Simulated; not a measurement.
Removal energies from the plutonium ion Pu12+, [Hg] 6p(1/2: 2, 3/2: 0), by Delta-SCF beside the eigenvalue of the level emptied. Method: Dirac Kohn-Sham, PBE, spin-unpolarised, spherical densities, finite nucleus; Fermi nuclear charge, rms radius of each element as measured or else 0.836 A^(1/3) + 0.57 fm; computed with a radial shooting solver on a logarithmic mesh with Libxc functionals. Sub-shells are occupied by j as written (lower j first in brackets).

6p1/2: final configuration [Hg] 6p(1/2: 1, 3/2: 0); Delta-SCF (eV) 203.20; -eigenvalue (eV) 194.71
6s1/2: final configuration [Xe] 4f14 5d10 6s1 6p(1/2: 2, 3/2: 0); Delta-SCF (eV) 227.67; -eigenvalue (eV) 218.70
5d5/2: final configuration [Xe] 4f14 5d(3/2: 4, 5/2: 5) 6s2 6p(1/2: 2, 3/2: 0); Delta-SCF (eV) 305.67; -eigenvalue (eV) 292.77
5d3/2: final configuration [Xe] 4f14 5d(3/2: 3, 5/2: 6) 6s2 6p(1/2: 2, 3/2: 0); Delta-SCF (eV) 316.20; -eigenvalue (eV) 303.02

Cost: 5 timed runs behind this took 0.13 s of wall time each, on one thread (processor not recorded).
